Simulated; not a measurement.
`BC[SiH](F)Cl` + `N=C(O)Cl` → `BOC(=N)Cl` + `C[SiH](F)Cl`  (ligand exchange at a B–C bond)

Calculated with an electronic-structure code (gas phase, PBE0-D4/def2-TZVP geometries, no zero-point term in ΔE). CCSD(T)/CBS is the MP2 limit (def2-TZVPP, def2-QZVPP) plus CCSD(T) − MP2 in def2-TZVPP, frozen cores. DFT in def2-TZVPP. One conformer a species, not always the lowest.

```csv
level,ΔE (kJ/mol)
BLYP-D4,-88.7
B97M-V,-81.8
```

Question: What does CCSD(T)/CBS give? (Best estimate.)

Answer: the program gave: -86.5 kJ/mol. The listed levels differ from it by -2.2, 4.7 kJ/mol.

Largest T1 diagnostic among the species: 0.014.

Leaving LDA and LC-ωPBE aside and taking each functional with its dispersion term where it has one, the values, not all of them listed here, spread over 14.5 kJ/mol, from CAM-B3LYP-D4 to revPBE-D4. In def2-TZVPP, CCSD(T) changes the Hartree–Fock value by +6.0 kJ/mol (the triples alone add +0.4 kJ/mol) and MP2 changes it by +8.6 kJ/mol.

CCSD(T)/CBS has its own doubt, a few kJ/mol and more with outer-core shells, so smaller differences from it don't rank the levels.

Wall-clock times of runs on species here (6 to 10 atoms): BLYP-D4/def2-TZVPP single point (4 runs), 1.4 to 4.5 s each; PBE0-D4/def2-TZVP vibrational analysis (4 runs), 58 s to 3.9 min each. They ran on 2 to 4 threads of various Arm Neoverse processors (where recorded). Some hosts were shared, so the times are rough. The program was a development build.
